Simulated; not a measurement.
Values are calculated unless marked as measured or tabulated.
Re2+, 73 electrons, occupied as [Xe] 4f14 5d5.

Code: a radial shooting solver on a logarithmic mesh with Libxc functionals. Model: scalar-relativistic Kohn-Sham, BP86, spin-polarised, spherical densities, finite nucleus; open shells are filled with parallel spins first (spin-orbit coupling, left out, can overturn this in heavy ions); Fermi nuclear charge, rms radius 5.3698 fm.

Energy parts (eV):
part                       energy
total                  -454176.38
kinetic                 501701.75
electron-nucleus      -1122851.39
Hartree                 176011.08
exchange-correlation     -9037.82

Orbitals (lengths in bohr, moments of r in powers of bohr; <r^-3> diverges for s and p1/2; r(max) is where P^2 peaks):
| orbital | occ. | eigenvalue (eV) | r(max) | <r^-3> |
|---|---|---|---|---|
| 1s up | 1 | -71661.86 | 0.01124 | - |
| 1s down | 1 | -71661.87 | 0.01124 | - |
| 2s up | 1 | -12438.94 | 0.06452 | - |
| 2s down | 1 | -12438.69 | 0.06452 | - |
| 2p up | 3 | -10860.41 | 0.05302 | 20810 |
| 2p down | 3 | -10860.21 | 0.05302 | 20810 |
| 3s up | 1 | -2892.508 | 0.1820 | - |
| 3s down | 1 | -2892.434 | 0.1820 | - |
| 3p up | 3 | -2426.800 | 0.1803 | 4664 |
| 3p down | 3 | -2426.715 | 0.1803 | 4664 |
| 3d up | 5 | -1897.908 | 0.1469 | 595.4 |
| 3d down | 5 | -1897.741 | 0.1469 | 595.4 |
| 4s up | 1 | -616.5965 | 0.4126 | - |
| 4s down | 1 | -616.3667 | 0.4126 | - |
| 4p up | 3 | -463.7733 | 0.4329 | 1091 |
| 4p down | 3 | -463.5596 | 0.4330 | 1091 |
| 4d up | 5 | -271.8065 | 0.4432 | 119.7 |
| 4d down | 5 | -271.5550 | 0.4432 | 119.7 |
| 4f up | 7 | -58.9071 | 0.4168 | 20.90 |
| 4f down | 7 | -58.4220 | 0.4166 | 21.05 |
| 5s up | 1 | -102.6044 | 0.9396 | - |
| 5s down | 1 | -100.4841 | 0.9348 | - |
| 5p up | 3 | -64.7082 | 1.064 | 160.6 |
| 5p down | 3 | -61.9204 | 1.056 | 166.2 |
| 5d up | 5 | -22.7384 | 1.414 | 8.835 |
| 5d down | 0 | -19.3197 | 1.397 | 8.874 |
| 6s up | 0 | -20.9967 | 2.368 | - |
| 6p up | 0 | -13.8354 | 2.922 | 19.97 |

The highest occupied level is 5d up at -22.738 eV. The electron density at the nucleus is 1.65e+06 e/bohr^3 (large components only). Summed over all electrons, <r^2> = 41.98 bohr^2, which gives a Langevin (diamagnetic) susceptibility term of -33.2 x 10^-6 cm^3/mol. Spin moment in Bohr magnetons: 5. For comparison, the ionisation energy in NIST's Atomic Spectra Database is 27 eV (theoretical). In exact Kohn-Sham theory the highest level is minus the ionisation energy, but local and semilocal functionals leave it too shallow, through self-interaction and a potential that decays too fast; potentials with the right tail come closer. The spin density at the nucleus is -23.02 e/bohr^3 (1s -0.14, 2s -1.87, 3s 0.21, 4s 2.03, 5s -23.26).

The run behind this took 0.37 s (wall time) on one thread (processor not recorded).
